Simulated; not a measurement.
**Nudged elastic band run: Cl$_{4}$H$_{4}$OPTa**

Input file:

```yaml
crystal:
  periodic: [false, false, false]
  atoms:
    - { symbol: Ta, position_ang: [0.063972, -0.094018, 0.139644] }
    - { symbol: O, position_ang: [1.682662, -1.092124, 0.23471] }
    - { symbol: H, position_ang: [2.25463, -1.508516, 0.902064] }
    - { symbol: Cl, position_ang: [-0.127476, -0.528176, 2.480034] }
    - { symbol: Cl, position_ang: [0.772222, 0.902355, -1.879026] }
    - { symbol: Cl, position_ang: [-1.602041, 1.580206, 0.449995] }
    - { symbol: Cl, position_ang: [-1.341681, -1.71822, -0.715373] }
    - { symbol: P, position_ang: [1.538799, 2.051865, 1.109215] }
    - { symbol: H, position_ang: [1.24509, 2.541617, 2.418389] }
    - { symbol: H, position_ang: [1.464096, 3.272686, 0.37388] }
    - { symbol: H, position_ang: [2.963928, 1.960625, 1.22707] }
basis:
  gaussian: { orbitals: def2-SVP }
hamiltonian:
  xc: pbe
neb:
  order_check: false
  images: 7
  f_tol: 0.05
  max_iterations: 60
  final_atoms:
    - { symbol: Ta, position_ang: [-0.16661874, 0.45427448, 0.29564108] }
    - { symbol: O, position_ang: [2.05340562, -0.26378932, 0.47094451] }
    - { symbol: H, position_ang: [2.11167409, -1.2442141, 0.49722154] }
    - { symbol: Cl, position_ang: [-0.30599751, 0.02314367, 2.61034376] }
    - { symbol: Cl, position_ang: [0.41468222, 1.31874188, -1.79683463] }
    - { symbol: Cl, position_ang: [-2.38100278, 1.05755987, 0.1252737] }
    - { symbol: Cl, position_ang: [-0.16374754, -1.82667233, -0.34876946] }
    - { symbol: P, position_ang: [0.97404411, 2.59337062, 1.11144838] }
    - { symbol: H, position_ang: [1.71669029, 2.29423061, 2.30362625] }
    - { symbol: H, position_ang: [2.09248201, 2.85972587, 0.25502241] }
    - { symbol: H, position_ang: [2.56858922, 0.10192875, 1.21668446] }
  initial_path:
    images:
      - { positions_ang: [[0.063972, -0.094018, 0.139644], [1.682662, -1.092124, 0.23471], [2.25463, -1.508516, 0.902064], [-0.127476, -0.528176, 2.480034], [0.772222, 0.902355, -1.879026], [-1.602041, 1.580206, 0.449995], [-1.341681, -1.71822, -0.715373], [1.538799, 2.051865, 1.109215], [1.24509, 2.541617, 2.418389], [1.464096, 3.272686, 0.37388], [2.963928, 1.960625, 1.22707]] }
      - { positions_ang: [[0.04900056, -0.05662659, 0.08958386], [1.85366725, -0.83673772, 0.19545999], [2.34801108, -1.28966735, 0.89521433], [-0.13127475, -0.39368888, 2.4611792], [0.61687737, 0.70209695, -2.04072147], [-1.48046995, 1.7493727, 0.31589949], [-1.34084953, -1.7922473, -0.58126681], [1.38285268, 2.08407256, 1.22037155], [1.23908017, 2.32934133, 2.52671516], [1.61825819, 3.14180208, 0.52433955], [2.75904792, 1.73058223, 1.13382716]] }
      - { positions_ang: [[0.03402912, -0.01923518, 0.03952373], [2.02467249, -0.58135145, 0.15620998], [2.44139217, -1.0708187, 0.88836465], [-0.13507351, -0.25920176, 2.4423244], [0.46153275, 0.5018389, -2.20241694], [-1.35889889, 1.9185394, 0.18180397], [-1.34001806, -1.8662746, -0.44716062], [1.22690635, 2.11628011, 1.33152809], [1.23307035, 2.11706565, 2.63504132], [1.77242039, 3.01091816, 0.67479909], [2.55416785, 1.50053947, 1.04058432]] }
      - { positions_ang: [[0.01905768, 0.01815623, -0.01053641], [2.19567774, -0.32596517, 0.11695997], [2.53477325, -0.85197004, 0.88151498], [-0.13887226, -0.12471465, 2.4234696], [0.30618812, 0.30158085, -2.36411241], [-1.23732784, 2.08770609, 0.04770846], [-1.33918659, -1.9403019, -0.31305443], [1.07096003, 2.14848767, 1.44268464], [1.22706052, 1.90478998, 2.74336748], [1.92658258, 2.88003424, 0.82525864], [2.34928777, 1.2704967, 0.94734149]] }
      - { positions_ang: [[0.00408624, 0.05554763, -0.06059654], [2.36668299, -0.0705789, 0.07770996], [2.62815434, -0.63312139, 0.8746653], [-0.14267102, 0.00977247, 2.4046148], [0.15084349, 0.1013228, -2.52580788], [-1.11575679, 2.25687279, -0.08638706], [-1.33835511, -2.0143292, -0.17894824], [0.9150137, 2.18069522, 1.55384119], [1.22105069, 1.69251431, 2.85169364], [2.08074477, 2.74915033, 0.97571818], [2.1444077, 1.04045394, 0.85409865]] }
      - { positions_ang: [[-0.03859001, 0.15522935, 0.02846286], [2.28836365, -0.1188815, 0.1760186], [2.49903428, -0.78589457, 0.78030436], [-0.18350264, 0.01311527, 2.45604704], [0.21680318, 0.40567757, -2.34356457], [-1.43206829, 1.95704456, -0.03347187], [-1.04470322, -1.96741498, -0.22140355], [0.9297713, 2.28386407, 1.44324298], [1.34496059, 1.84294338, 2.7146768], [2.08367908, 2.77679421, 0.79554424], [2.25045308, 0.80582264, 0.9447451]] }
      - { positions_ang: [[-0.08126625, 0.25491106, 0.11752227], [2.21004431, -0.16718411, 0.27432723], [2.36991422, -0.93866774, 0.68594342], [-0.22433426, 0.01645807, 2.50747928], [0.28276286, 0.71003234, -2.16132126], [-1.74837978, 1.65721633, 0.01944332], [-0.75105133, -1.92050076, -0.26385885], [0.94452891, 2.38703292, 1.33264478], [1.46887049, 1.99337246, 2.57765995], [2.08661339, 2.8044381, 0.6153703], [2.35649846, 0.57119134, 1.03539156]] }
      - { positions_ang: [[-0.1239425, 0.35459277, 0.20658168], [2.13172496, -0.21548672, 0.37263587], [2.24079415, -1.09144092, 0.59158248], [-0.26516589, 0.01980087, 2.55891152], [0.34872254, 1.01438711, -1.97907794], [-2.06469128, 1.3573881, 0.07235851], [-0.45739944, -1.87358654, -0.30631416], [0.95928651, 2.49020177, 1.22204658], [1.59278039, 2.14380153, 2.4406431], [2.0895477, 2.83208198, 0.43519636], [2.46254384, 0.33656005, 1.12603801]] }
      - { positions_ang: [[-0.16661874, 0.45427448, 0.29564108], [2.05340562, -0.26378932, 0.47094451], [2.11167409, -1.2442141, 0.49722154], [-0.30599751, 0.02314367, 2.61034376], [0.41468222, 1.31874188, -1.79683463], [-2.38100278, 1.05755987, 0.1252737], [-0.16374754, -1.82667233, -0.34876946], [0.97404411, 2.59337062, 1.11144838], [1.71669029, 2.29423061, 2.30362625], [2.09248201, 2.85972587, 0.25502241], [2.56858922, 0.10192875, 1.21668446]] }
```

Run as:

```bash
$ dft run input.yaml --threads 4 --pin off --max-ram 5120MiB --backend cpu --events-out ev --progress --plain --runs-dir out
```

Output, in part (warnings, iteration lines, the closing report on the highest movable image, with atoms numbered from 0):

```
NEB end point (image 0): max|allowed force component| = 2.394e-2 eV/Å (the criterion of neb.relax_end_points is 1.000e-2)
NEB end point (image 8): max|allowed force component| = 1.293e-2 eV/Å (the criterion of neb.relax_end_points is 1.000e-2)
NEB iter   1: max|band force component| = 6.382e0 eV/Å  barrier→ = 5.1892 eV  barrier← = 4.4151 eV  Δτ_max = 0.2000 Å  (403 SCF iters)
NEB iter   2: max|band force component| = 2.735e0 eV/Å  barrier→ = 3.6019 eV  barrier← = 2.8277 eV  Δτ_max = 0.1998 Å  (283 SCF iters)
NEB iter   3: max|band force component| = 2.050e0 eV/Å  barrier→ = 2.5637 eV  barrier← = 1.7896 eV  Δτ_max = 0.1978 Å  (262 SCF iters)
NEB iter   4: max|band force component| = 1.219e0 eV/Å  barrier→ = 2.1363 eV  barrier← = 1.3621 eV  Δτ_max = 0.1880 Å  (255 SCF iters)
NEB iter   5: max|band force component| = 1.453e0 eV/Å  barrier→ = 1.9353 eV  barrier← = 1.1612 eV  Δτ_max = 0.0953 Å  (243 SCF iters)
NEB iter   6: max|band force component| = 7.329e-1 eV/Å  barrier→ = 1.7869 eV  barrier← = 1.0128 eV  Δτ_max = 0.1887 Å  (246 SCF iters)
NEB iter   7: max|band force component| = 1.050e0 eV/Å  barrier→ = 1.7219 eV  barrier← = 0.9478 eV  Δτ_max = 0.0946 Å  (252 SCF iters)
NEB iter   8: max|band force component| = 6.240e-1 eV/Å  barrier→ = 1.6305 eV  barrier← = 0.8563 eV  Δτ_max = 0.1891 Å  (242 SCF iters)
NEB iter   9: max|band force component| = 6.338e-1 eV/Å  barrier→ = 1.5584 eV  barrier← = 0.7842 eV  Δτ_max = 0.1910 Å  (252 SCF iters)
NEB iter  10: max|band force component| = 6.085e-1 eV/Å  barrier→ = 1.5621 eV  barrier← = 0.7880 eV  Δτ_max = 0.1921 Å  (257 SCF iters)
NEB iter  11: max|band force component| = 8.645e-1 eV/Å  barrier→ = 1.3860 eV  barrier← = 0.6119 eV  Δτ_max = 0.0951 Å  (247 SCF iters)
NEB iter  12: max|band force component| = 5.136e-1 eV/Å  barrier→ = 1.3237 eV  barrier← = 0.5496 eV  Δτ_max = 0.0952 Å  (231 SCF iters)
NEB iter  13: max|band force component| = 7.853e-1 eV/Å  barrier→ = 1.2779 eV  barrier← = 0.5037 eV  CI = image 5  Δτ_max = 0.1905 Å  (232 SCF iters)
NEB iter  14: max|band force component| = 6.626e-1 eV/Å  barrier→ = 1.4746 eV  barrier← = 0.7005 eV  CI = image 5  Δτ_max = 0.1878 Å  (244 SCF iters)
NEB iter  15: max|band force component| = 5.215e-1 eV/Å  barrier→ = 1.5545 eV  barrier← = 0.7804 eV  CI = image 5  Δτ_max = 0.0925 Å  (241 SCF iters)
NEB iter  16: max|band force component| = 3.657e-1 eV/Å  barrier→ = 1.5618 eV  barrier← = 0.7876 eV  CI = image 5  Δτ_max = 0.0816 Å  (231 SCF iters)
NEB iter  17: max|band force component| = 2.989e-1 eV/Å  barrier→ = 1.5448 eV  barrier← = 0.7707 eV  CI = image 5  Δτ_max = 0.0768 Å  (229 SCF iters)
NEB iter  18: max|band force component| = 2.140e-1 eV/Å  barrier→ = 1.5327 eV  barrier← = 0.7586 eV  CI = image 5  Δτ_max = 0.0685 Å  (226 SCF iters)
NEB iter  19: max|band force component| = 1.124e-1 eV/Å  barrier→ = 1.5241 eV  barrier← = 0.7500 eV  CI = image 5  Δτ_max = 0.0624 Å  (225 SCF iters)
NEB iter  20: max|band force component| = 8.721e-2 eV/Å  barrier→ = 1.5180 eV  barrier← = 0.7438 eV  CI = image 5  Δτ_max = 0.0520 Å  (227 SCF iters)
NEB iter  21: max|band force component| = 6.943e-2 eV/Å  barrier→ = 1.5154 eV  barrier← = 0.7412 eV  CI = image 5  Δτ_max = 0.0272 Å  (225 SCF iters)
NEB iter  22: max|band force component| = 6.067e-2 eV/Å  barrier→ = 1.5141 eV  barrier← = 0.7399 eV  CI = image 5  Δτ_max = 0.0416 Å  (226 SCF iters)
NEB iter  23: max|band force component| = 8.188e-2 eV/Å  barrier→ = 1.5131 eV  barrier← = 0.7390 eV  CI = image 5  Δτ_max = 0.0211 Å  (223 SCF iters)
NEB iter  24: max|band force component| = 5.227e-2 eV/Å  barrier→ = 1.5125 eV  barrier← = 0.7383 eV  CI = image 5  Δτ_max = 0.0210 Å  (228 SCF iters)
NEB iter  25: max|band force component| = 4.360e-2 eV/Å  barrier→ = 1.5118 eV  barrier← = 0.7377 eV  CI = image 5  Δτ_max = 0.0209 Å  (228 SCF iters)
NEB iter  26: max|band force component| = 5.603e-2 eV/Å  barrier→ = 1.5112 eV  barrier← = 0.7371 eV  CI = image 5  Δτ_max = 0.0419 Å  (33 SCF iters)
NEB iter  27: max|band force component| = 4.891e-2 eV/Å  barrier→ = 1.5107 eV  barrier← = 0.7365 eV  CI = image 5  Δτ_max = 0.0202 Å  (223 SCF iters)
NEB iter  28: max|band force component| = 6.459e-2 eV/Å  barrier→ = 1.5101 eV  barrier← = 0.7360 eV  CI = image 5  Δτ_max = 0.0419 Å  (34 SCF iters)
NEB iter  29: max|band force component| = 5.670e-2 eV/Å  barrier→ = 1.5095 eV  barrier← = 0.7354 eV  CI = image 5  Δτ_max = 0.0239 Å  (225 SCF iters)
NEB iter  30: max|band force component| = 6.018e-2 eV/Å  barrier→ = 1.5087 eV  barrier← = 0.7346 eV  CI = image 5  Δτ_max = 0.0120 Å  (230 SCF iters)
NEB iter  31: max|band force component| = 3.803e-2 eV/Å  barrier→ = 1.5081 eV  barrier← = 0.7340 eV  CI = image 5  Δτ_max = 0.0000 Å  (464 SCF iters)
Total energy: -63003.72752380 eV, -2315.3442810394 hartree
Atom 0 at    -0.082380     0.285926     0.191375 Å, force    -0.006602     0.005686    -0.001638 eV/Å
Atom 1 at     1.887623    -0.503562     0.400091 Å, force    -0.006899     0.012853     0.015460 eV/Å
Atom 2 at     2.081997    -1.310260     0.917563 Å, force     0.001846    -0.003979    -0.006121 eV/Å
Atom 3 at    -0.351715    -0.054751     2.513557 Å, force    -0.000357     0.002215    -0.000604 eV/Å
Atom 4 at     0.622650     1.293345    -1.798048 Å, force     0.000021    -0.000018    -0.003779 eV/Å
Atom 5 at    -2.198396     1.225167     0.045236 Å, force     0.001349     0.000653     0.001006 eV/Å
Atom 6 at    -0.648527    -1.832166    -0.555246 Å, force     0.001257    -0.002485    -0.000683 eV/Å
Atom 7 at     1.366111     2.271908     1.166021 Å, force     0.020460    -0.029273     0.007883 eV/Å
Atom 8 at     1.819707     2.341000     2.516033 Å, force    -0.008815     0.009335    -0.001425 eV/Å
Atom 9 at     2.379370     2.960287     0.436096 Å, force    -0.008932     0.001403    -0.000949 eV/Å
Atom 10 at     2.037761     0.691406     0.907923 Å, force     0.006672     0.003610    -0.009149 eV/Å
Dipole moment:     0.522272    -0.067790     0.271219 e Å
```

The run converged. The band force fell under the threshold earlier too, but the program's further tests of the path sent the band on. A vibrational analysis at the climbing image gives 2 clearly imaginary modes (1257i, 104i cm⁻¹): a point of higher order, so a lower path passes nearby. The orbitals stay closed-shell, which can raise the energy where a bond breaks towards radicals; this wasn't checked here.

Final band (atoms are numbered from 1 in the order of the input):

```
image  path coordinate (Å)  energy (kJ/mol)  P8–H11 (Å)  O2–H11 (Å)
    0                 0.00              0.0        1.43        3.46
    1                 0.56              3.0        1.43        3.10
    2                 1.12             13.0        1.43        2.76
    3                 1.68             34.1        1.42        2.33
    4                 2.25             76.0        1.44        1.88
    5                 2.81            145.5        1.74        1.31
    6                 3.30             93.2        2.28        1.01
    7                 3.80             77.6        2.69        0.98
    8                 4.30             74.7        2.96        0.98
```

The run took 12 min on 4 threads of Arm Neoverse V2, with other jobs on the host, peak memory 0.29 GiB.
